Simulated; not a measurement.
All-electron atom: Pu+ in [Rn] 5f(5/2: 5, 7/2: 0) 7s2 (not the ground configuration). All-electron calculation, Dirac Kohn-Sham, PBE, spin-unpolarised, spherical densities, finite nucleus; Fermi nuclear charge, rms radius 5.8948 fm. Program: a radial shooting solver on a logarithmic mesh with Libxc functionals.

Unscreened Slater integrals over Kohn-Sham orbitals (eV). Large and small components are both included. Empty in this configuration: 5f7/2.

| integral | value |
|---|---|
| F0(7s1/2,7s1/2) | 6.8279 |
| F0(7s1/2,5f5/2) | 8.5682 |
| G3(7s1/2,5f5/2) | 0.56881 |
| F0(7s1/2,6p3/2) | 8.2716 |
| G1(7s1/2,6p3/2) | 1.0088 |
| F0(7s1/2,6p1/2) | 8.4181 |
| G1(7s1/2,6p1/2) | 0.58564 |
| F0(7s1/2,5f7/2) | 8.5426 |
| G3(7s1/2,5f7/2) | 0.60734 |
| F0(5f5/2,5f5/2) | 18.998 |
| F2(5f5/2,5f5/2) | 9.3150 |
| F4(5f5/2,5f5/2) | 6.0322 |
| F0(5f5/2,6p3/2) | 15.235 |
| F2(5f5/2,6p3/2) | 6.7362 |
| G2(5f5/2,6p3/2) | 4.5083 |
| G4(5f5/2,6p3/2) | 3.3091 |
| F0(5f5/2,6p1/2) | 16.789 |
| G2(5f5/2,6p1/2) | 6.0062 |
| F0(5f5/2,5f7/2) | 18.722 |
| F2(5f5/2,5f7/2) | 9.1615 |
| F4(5f5/2,5f7/2) | 5.9266 |
| G2(5f5/2,5f7/2) | 9.1506 |
| G4(5f5/2,5f7/2) | 5.9210 |
| G6(5f5/2,5f7/2) | 4.3265 |
| F0(6p3/2,6p3/2) | 13.561 |
| F2(6p3/2,6p3/2) | 7.4080 |
| F0(6p3/2,6p1/2) | 14.446 |
| G2(6p3/2,6p1/2) | 7.4003 |
| F0(6p3/2,5f7/2) | 15.102 |
| F2(6p3/2,5f7/2) | 6.7700 |
| G2(6p3/2,5f7/2) | 4.6592 |
| G4(6p3/2,5f7/2) | 3.3992 |
| F0(6p1/2,6p1/2) | 15.615 |
| F0(6p1/2,5f7/2) | 16.612 |
| G4(6p1/2,5f7/2) | 4.3770 |
| F0(5f7/2,5f7/2) | 18.457 |
| F2(5f7/2,5f7/2) | 9.0204 |
| F4(5f7/2,5f7/2) | 5.8309 |
| F6(5f7/2,5f7/2) | 4.2587 |

The run behind this took 0.19 s of wall time on one thread (processor not recorded).
